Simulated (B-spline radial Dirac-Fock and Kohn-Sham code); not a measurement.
The free nobelium atom: differential elastic cross section for electrons at 7.1 keV

Model: relativistic (Dirac) partial waves in the static field of the Dirac-Fock atom with Furness-McCarthy exchange, without polarisation or absorption potentials. Program: a radial atomic solver.

```
θ (°)  dσ/dΩ (Å²/sr)  Sherman function
    0            121             0.000
  0.5            112             0.000
    1           91.0             0.000
    2           49.5             0.000
    4           15.9             0.000
    8           2.74             0.001
   12          0.832            -0.001
   16          0.380            -0.007
   24          0.126            -0.008
   32         0.0558             0.027
   45         0.0211             0.062
   60        0.00997            -0.131
   75        0.00761            -0.139
   90        0.00611             0.144
  105        0.00343             0.433
  120        0.00173             0.094
  135        0.00386            -0.419
  150        0.00992            -0.239
  165         0.0166            -0.101
  180         0.0194             0.000
```

Question: What integrated cross sections go with this distribution?

Answer: The total elastic cross section is 1.27 Å², the first transport cross section 0.0978 Å² and the second, weighted with (3/2) sin²θ, 0.129 Å². The mean deflection is ⟨1 − cos θ⟩ = 0.0767, and 2.6 % of the collisions scatter beyond 90°.

On this grid of angles the cross section has a minimum near 120°.

Values without a named source are computed, but for edge energies of neutral atoms, which are taken from tables.
